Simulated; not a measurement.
The numbers below are computed, except where a source is named.
All-electron atom: No2+ in [Rn] 5f12.5 7s0.5 7p1 (fractional occupations, a model configuration).

Code: a radial shooting solver on a logarithmic mesh with Libxc functionals. Model: Dirac Kohn-Sham, PBE, spin-unpolarised, spherical densities, finite nucleus; open shells are shared between the two j in proportion to 2j + 1; Fermi nuclear charge, rms radius 5.9 fm (estimated from 0.836 A^(1/3) + 0.57 fm).

Energy parts (eV):
total: -1000244.37
kinetic: 1306412.37
electron-nucleus: -2655820.10
Hartree: 365005.79
exchange-correlation: -15842.43

Orbitals (lengths in bohr, moments of r in powers of bohr; <r^-3> diverges for s and p1/2; r(90%) holds 90 % of the orbital's charge):
orbital,occ.,eigenvalue (eV),<r^-3>,<r^2>,<1/r>,r(90%),small-component weight
1s1/2,2,-149495.3,-,0.0001930,149.4,0.0218,1.63e-01
2s1/2,2,-29103.46,-,0.002789,38.79,0.0764,3.92e-02
2p1/2,2,-28217.41,-,0.001866,38.91,0.0654,3.96e-02
2p3/2,4,-21731.48,51760,0.003019,25.71,0.0810,3.18e-02
3s1/2,2,-7596.841,-,0.01816,13.91,0.186,1.37e-02
3p1/2,2,-7179.341,-,0.01609,13.85,0.178,1.37e-02
3p3/2,4,-5645.151,13450,0.02209,10.34,0.207,1.14e-02
3d3/2,4,-4989.068,2418,0.01636,10.24,0.184,1.13e-02
3d5/2,6,-4699.045,1739,0.01792,9.622,0.191,1.07e-02
4s1/2,2,-2063.701,-,0.08251,5.964,0.387,5.16e-03
4p1/2,2,-1867.112,-,0.08109,5.863,0.387,5.07e-03
4p3/2,4,-1446.932,3757,0.1064,4.663,0.441,4.18e-03
4d3/2,4,-1137.374,648.4,0.1031,4.491,0.442,3.96e-03
4d5/2,6,-1063.673,451.7,0.1106,4.272,0.457,3.76e-03
4f5/2,6,-655.7880,118.3,0.09899,4.039,0.448,3.42e-03
4f7/2,8,-635.0707,109.0,0.1025,3.956,0.455,3.34e-03
5s1/2,2,-497.6772,-,0.3338,2.718,0.770,1.82e-03
5p1/2,2,-415.1695,-,0.3537,2.608,0.797,1.72e-03
5p3/2,4,-304.4038,983.4,0.4644,2.145,0.913,1.38e-03
5d3/2,4,-183.6807,146.8,0.5548,1.928,1.01,1.15e-03
5d5/2,6,-167.3646,100.1,0.5994,1.838,1.05,1.08e-03
5f5/2,5.35714,-33.6847,15.12,1.159,1.350,1.54,6.20e-04
5f7/2,7.14286,-31.1667,13.49,1.235,1.310,1.60,5.89e-04
6s1/2,2,-89.0076,-,1.583,1.139,1.69,4.52e-04
6p1/2,2,-63.6206,-,1.931,1.021,1.88,3.70e-04
6p3/2,4,-45.5436,149.2,2.756,0.8245,2.26,2.57e-04
7s1/2,0.5,-19.8682,-,9.675,0.4296,4.20,7.42e-05
7p1/2,0.333333,-14.6939,-,13.41,0.3616,4.96,5.32e-05
7p3/2,0.666667,-12.4106,20.38,17.75,0.3118,5.68,4.19e-05

The highest occupied level is 7p3/2 at -12.411 eV. Summed over all electrons, <r^2> = 66.87 bohr^2, which gives a Langevin (diamagnetic) susceptibility term of -53 x 10^-6 cm^3/mol. The electron density at the nucleus is 1.449e+07 e/bohr^3. The density falls to 0.001 e/bohr^3 at r = 4.62 bohr.

Cost: the run behind this took 0.28 s of wall time on one thread (processor not recorded).
